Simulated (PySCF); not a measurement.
C2HCl2, SMILES Cl[C]=CCl (connectivity only; charge and spin as stated), charge +1, multiplicity 1.

Geometry optimised at PBE-D3(BJ)/def2-SVP. The spin state was assumed, not searched. The isomer is the one that the SMILES or the coordinates give; other isomers of the formula were not compared.

Computed with PBE-D3(BJ)/def2-SVP (PySCF 2.14.0).

Frequencies are harmonic and unscaled.

Computed harmonic wavenumbers and intensities:
| mode | ν (cm⁻¹) | IR (km/mol) | moving atoms (share of kinetic energy) |
|---|---|---|---|
| 1 | 75 | 5.9 | Cl 70 %, C 28 % |
| 2 | 245 | 6.5 | C 84 %, H 10 % |
| 3 | 466 | 2.0 | C 76 %, Cl 22 % |
| 4 | 694 | 29.8 | H 69 %, C 30 % |
| 5 | 710 | 14.7 | C 59 %, Cl 36 % |
| 6 | 878 | 71.6 | C 53 %, Cl 27 %, H 20 % |
| 7 | 1114 | 0.4 | H 75 %, C 23 % |
| 8 | 1811 | 93.9 | C 96 % |
| 9 | 3036 | 131.9 | H 92 %, C 8 % |
